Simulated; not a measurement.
Values are calculated unless marked as measured or tabulated.
Q: These are the eigenvalues of the occupied orbitals of an atom or ion with whole-number occupations (hartree). Level of theory: Dirac Kohn-Sham, PBE, spin-unpolarised, spherical densities, finite nucleus; Fermi nuclear charge, rms radius of each element as measured or else 0.836 A^(1/3) + 0.57 fm (a radial shooting solver on a logarithmic mesh with Libxc functionals).

| orbital | eigenvalue |
|---|---|
| 1s1/2 | -4366.553 |
| 2s1/2 | -821.5476 |
| 2p1/2 | -793.4562 |
| 2p3/2 | -645.0536 |
| 3s1/2 | -210.5871 |
| 3p1/2 | -197.6125 |
| 3p3/2 | -163.3234 |
| 3d3/2 | -142.5304 |
| 3d5/2 | -135.6137 |
| 4s1/2 | -56.41011 |
| 4p1/2 | -50.50665 |
| 4p3/2 | -41.51163 |
| 4d3/2 | -32.04810 |
| 4d5/2 | -30.39812 |
| 4f5/2 | -17.96306 |
| 4f7/2 | -17.52846 |
| 5s1/2 | -15.04935 |
| 5p1/2 | -12.72251 |
| 5p3/2 | -10.53527 |
| 5d3/2 | -7.08072 |
| 5d5/2 | -6.74539 |
| 6s1/2 | -4.52696 |
| 6p1/2 | -3.76165 |
| 6p3/2 | -3.28233 |
| 7s1/2 | -1.94039 |

Which element is it, and in what charge state? The configuration may be excited. Open shells, if any, fill j = l - 1/2 first.

A: Z = 93, neptunium, charge +6: Np6+ in [Rn] 7s1. The list shows which subshells hold electrons but not how many an open one holds; the 1s level, -4366.6 hartree, gives Z - s = 93.5 by -(Z - s)^2/2, which with screening and relativity narrows Z to a few neighbours, and the depths of the outer levels then fix element, charge and occupations together.

Timing: the run behind this needed 0.16 s of wall time on one thread (processor not recorded).
